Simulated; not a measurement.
`C=C[Si](F)(F)F` + `C=[CH][SnH2][CH3]` → `C=C[SiH](F)F` + `[CH3][SnH2]/[CH]=C\F`  (redistribution)

Isolated molecules relaxed with PBE0-D4/def2-TZVP; ΔE leaves out vibrations. CCSD(T)/CBS adds triple-zeta CCSD(T) − MP2 to the extrapolated MP2 energy (def2 sets, frozen cores). Functionals use def2-TZVPP. B3LYP here is the variant with VWN-RPA as its local correlation; programs differ in this. Elements past krypton have def2 core potentials. For Sn outer-core shells are correlated without core-valence functions, which leaves a few kJ/mol of doubt a bond. Each species was taken in one conformer, which may not be the lowest.

Task: Is it downhill or uphill in electronic energy at CCSD(T)/CBS, and by how much? (Estimate.)

Result: the program gave: Uphill: ΔE = +2.32 eV.

Task: What do these levels give: B3LYP, HF/def2-TZVPP, MP2/def2-TZVPP, SCS-MP2/def2-TZVPP, SCS-MP2/def2-QZVPP, HF/CBS(def2)? (Estimate.)

Result: The calculation gave: B3LYP 2.16, HF/def2-TZVPP 2.32, MP2/def2-TZVPP 2.34, SCS-MP2/def2-TZVPP 2.30, SCS-MP2/def2-QZVPP 2.34, HF/CBS(def2) 2.35 eV.

Largest T1 diagnostic among the species: 0.012.

From PBE to PBE0 (25 % exact exchange), in def2-TZVPP and without D4, ΔE moves by +0.10 eV.

Wall times of runs on species here (9 to 12 atoms): PBE0-D4/def2-TZVPP single point (4 runs), 2 to 9 s each; CCSD(T)/def2-TZVPP single point (4 runs), 96 s to 9.9 min each. They ran on 2 to 4 threads of various AMD EPYC and Intel Xeon processors (where recorded). Some hosts were shared, and the program was a development build.
